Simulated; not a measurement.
The numbers below are computed, except where a source is named.
La XLIV, configuration [Ne] 3s2 3p1 4f1 (not the ground configuration). Level of theory: Dirac Kohn-Sham, LDA (Slater exchange, Perdew-Wang correlation), spin-unpolarised, spherical densities, point nucleus; open shells fill j = l - 1/2 first (a radial shooting solver on a logarithmic mesh with Libxc functionals).

Spin-orbit splittings of the eigenvalues, e(l+1/2) - e(l-1/2), with zeta = 2 splitting/(2l+1) and mean radii in bohr:

\begin{tabular}{lrrrrr}
shell & occ. & splitting (eV) & zeta (eV) & <r> j=l-1/2 & <r> j=l+1/2 \\ \hline
2p & 6 & 426.4 & 284.3 & 0.08842 & 0.09424 \\
3p & 1 & 109.5 & 73.01 & 0.2416 & 0.2503 \\
4f & 1 & 4.227 & 1.208 & 0.3949 & 0.3965 \\
\end{tabular}

Timing: the calculation behind this took 0.07 s of wall time on one thread (processor not recorded).
